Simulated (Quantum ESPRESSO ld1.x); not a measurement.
Results of a calculation; reference values are marked as such.
Q: These are the eigenvalues of the occupied orbitals of an atom or ion with whole-number occupations (hartree). Level of theory: scalar-relativistic Kohn-Sham, LDA (Slater exchange, VWN5 correlation), spin-polarised, spherical densities, point nucleus (ld1.x of Quantum ESPRESSO 7.5).

1s up: -4791.33
1s down: -4791.14
2s up: -1045.14
2s down: -1044.80
2p up: -888.724
2p down: -888.374
3s up: -382.244
3s down: -381.589
3p up: -338.368
3p down: -337.712
3d up: -304.952
3d down: -304.315
4f up: -152.933

Which element is it, and in what charge state? The configuration may be excited. Open shells, if any, are filled with parallel spins first.

A: Z = 95, americium, charge +68: Am68+ in [Ne] 3s2 3p5 3d9 4f1. The list shows which subshells hold electrons but not how many an open one holds; the 1s level, -4791.3 hartree, gives Z - s = 97.9 by -(Z - s)^2/2, which with screening and relativity narrows Z to a few neighbours, and the depths of the outer levels then fix element, charge and occupations together.

Time and hardware: the calculation behind this took 1.7 s (wall time) on one thread (processor not recorded).
